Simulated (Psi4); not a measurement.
The Psi4 input:
```
memory 2 GB

molecule mol {
0 2
  C     1.047024   -0.592239   -0.007778
  C    -0.033474    0.487246   -0.001258
  O    -1.283881    0.104237    0.011538
  H     0.146305    1.197116    0.849888
  H     0.130490    1.191616   -0.860131
  H     2.036772   -0.143996   -0.018373
  H     0.946215   -1.221511    0.873826
  H     0.929965   -1.227162   -0.883301
}

set basis 6-31g*
set reference uhf
set puream true

energy('ccsd(t)')
print_variables()
```

What does this run give for the number of basis functions, coupled-cluster correlation energy (without the perturbative part), MP2 correlation energy, SCF-reference <S^2>, total energy?


| Item | Value |
|---|---|
| number of basis functions | 52 |
| coupled-cluster correlation energy (without the perturbative part) | -0.4408 Eh |
| MP2 correlation energy | -0.3993 Eh |
| SCF-reference <S^2> | 0.760 |
| total energy | -153.9042 Eh |

These values belong to the state on which the SCF converged, which isn't shown to be the lowest.
